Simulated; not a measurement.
All-electron atom: At LXIV in [Ar] 3d3 5s1 (not the ground configuration). All-electron calculation, Dirac Kohn-Sham, PBE, spin-unpolarised, spherical densities, point nucleus; open shells are shared between the two j in proportion to 2j + 1. Program: a radial shooting solver on a logarithmic mesh with Libxc functionals.

Unscreened Slater integrals over Kohn-Sham orbitals (cm^-1). Large and small components are both included.

| integral | value |
|---|---|
| F0(5s1/2,5s1/2) | 398110 |
| F0(5s1/2,3d5/2) | 536630 |
| G2(5s1/2,3d5/2) | 29325 |
| F0(5s1/2,3d3/2) | 538920 |
| G2(5s1/2,3d3/2) | 29258 |
| F0(5s1/2,3p3/2) | 528530 |
| G1(5s1/2,3p3/2) | 29404 |
| F0(3d5/2,3d5/2) | 1389000 |
| F2(3d5/2,3d5/2) | 720720 |
| F4(3d5/2,3d5/2) | 466910 |
| F0(3d5/2,3d3/2) | 1409900 |
| F2(3d5/2,3d3/2) | 726780 |
| G2(3d5/2,3d3/2) | 707170 |
| G4(3d5/2,3d3/2) | 457830 |
| F0(3d5/2,3p3/2) | 1281100 |
| F2(3d5/2,3p3/2) | 609810 |
| G1(3d5/2,3p3/2) | 627530 |
| G3(3d5/2,3p3/2) | 425750 |
| F0(3d3/2,3d3/2) | 1432400 |
| F2(3d3/2,3d3/2) | 734550 |
| F0(3d3/2,3p3/2) | 1297400 |
| F2(3d3/2,3p3/2) | 606560 |
| G1(3d3/2,3p3/2) | 610760 |
| G3(3d3/2,3p3/2) | 414080 |
| F0(3p3/2,3p3/2) | 1220000 |
| F2(3p3/2,3p3/2) | 604590 |

The calculation behind this needed 0.06 s of wall time on one thread (processor not recorded).
